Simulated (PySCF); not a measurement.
## [No(CO)]2+ at several levels of theory

Computed with PySCF 2.14.0 (density fitting, no spin-orbit coupling) at the geometry relaxed with PBE0:

```xyz
3
[No(CO)]2+ (singlet)
No    0.0000    0.0000   -0.4023
C     0.0000    0.0000    2.2421
O     0.0000    0.0000    3.3562
```

```
level                                                       basis    state  HOMO (eV)  gap (eV)  charge on No1 (e)  population of f-type functions on No1 (core shells left out)  dipole about the centre of mass (D)  largest force component (eV/Å)
 PBE0    No Stuttgart RSC 1997 with ECP60, C def2-SVP, O def2-SVP  singlet     -20.92      7.45               1.83                                                         14.00                                 0.12                            0.00
 PBE0  No Stuttgart RSC 1997 with ECP60, C def2-TZVP, O def2-TZVP  singlet     -20.94      7.46               1.84                                                         13.99                                 0.11                            0.68
```

Charges are Mulliken's, which hang on the basis. The relaxation used the grid (50, 194), these runs (75, 302) or, all-electron (x2c bases, spin-free X2C Hamiltonian), (99, 590).

Problem. A further run in the first row's basis gives HOMO (eV) -22.26, gap (eV) 9.45, charge on No1 (e) 1.83, population of f-type functions on No1 (core shells left out) 14.00, dipole about the centre of mass (D) 0.09, largest force component (eV/Å) 0.28. Which level was it?
A. CAM-B3LYP
B. M06-L

Solution. A. The others give HOMO -18.39 eV (M06-L).

In the first row's basis the gap widens with exact exchange: 5.0 eV for M06-L (none); 7.4 eV for PBE0 (a fixed share); 9.4 eV for CAM-B3LYP (rising or full at long range).

No other spin state of this charge was computed.

Timing: 4 timed runs behind this (inputs of 3 atoms) needed 9.7 to 25 s of wall time each, on 2 threads of Arm Neoverse V1. The hosts were shared with other jobs.
